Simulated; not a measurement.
Reaction (hydrogenolysis of a C–Si bond): `N=C(F)[SiH3]` + H₂ → `N=CF` + SiH₄

Calculated with an electronic-structure code (gas phase, PBE0-D4/def2-TZVP geometries, no zero-point term in ΔE). CCSD(T)/CBS adds triple-zeta CCSD(T) − MP2 to the extrapolated MP2 energy (def2 sets, frozen cores). This one scheme is used for every species. Each species was taken in one conformer, which may not be the lowest.

`N=C(F)[SiH3]`:

Z-matrix (Å, degrees):
```
Si
C 1 1.900
H 1 1.482 2 109.1
H 1 1.482 2 109.0 3 -120.3
H 1 1.483 2 106.8 3 119.8
F 2 1.349 1 111.9 3 59.8
N 2 1.248 1 131.0 3 -120.2
H 7 1.016 2 111.0 1 0.0
```

H₂:

Cartesian coordinates in Å:
```
H -0.131 0.164 0.309
H 0.131 -0.164 -0.309
```

`N=CF`:

Z-matrix (Å, degrees):
```
C
N 1 1.242
F 1 1.328 2 120.0
H 1 1.092 2 129.8 3 -180.0
H 2 1.016 1 110.6 3 -180.0
```

SiH₄:

Cartesian coordinates in Å:
```
Si 0.000 0.000 0.000
H -0.093 1.356 0.597
H 0.546 -0.947 1.005
H 0.898 0.040 -1.182
H -1.351 -0.449 -0.420
```

```csv
species,CCSD(T)/CBS(def2) energy (Eh)
`N=C(F)[SiH3]`,-483.99849
H₂,-1.17544
`N=CF`,-193.72220
SiH₄,-291.46306
```

Q: Work out ΔE.

A: ΔE = (-193.72220) + (-291.46306) − (-483.99849) − (-1.17544) = -0.01133 Eh = -29.7 kJ/mol.

Largest T1 diagnostic among the species: 0.014.

The D4 term adds +7.8 kJ/mol with B3LYP and +4.2 kJ/mol with PBE0; it sums over pairs of atoms, weighted by their polarisabilities, and B3LYP, whose exchange is more repulsive, gets the larger term. From r2SCAN to r2SCAN0 (25 % exact exchange), in def2-TZVPP and without D4, ΔE moves by −6.3 kJ/mol. In def2-TZVPP, CCSD(T) changes the Hartree–Fock value by +23.0 kJ/mol (the triples alone add +5.3 kJ/mol) and MP2 changes it by +27.1 kJ/mol.

B3LYP here is the variant with VWN-RPA as its local correlation; programs differ in this.

Wall-clock times of runs on species here (2 to 8 atoms): PBE0-D4/def2-TZVPP single point (4 runs), 0.05 to 2.2 s each; CCSD(T)/def2-TZVPP single point (4 runs), 0.1 to 46 s each; PBE0-D4/def2-TZVP relaxation (4 runs), 0.15 to 19 s each; PBE0-D4/def2-TZVP vibrational analysis (4 runs), 0.15 to 77 s each. They ran on 2 threads of Arm Neoverse V2 (where recorded). Some hosts were shared with other jobs. The program was a development build.
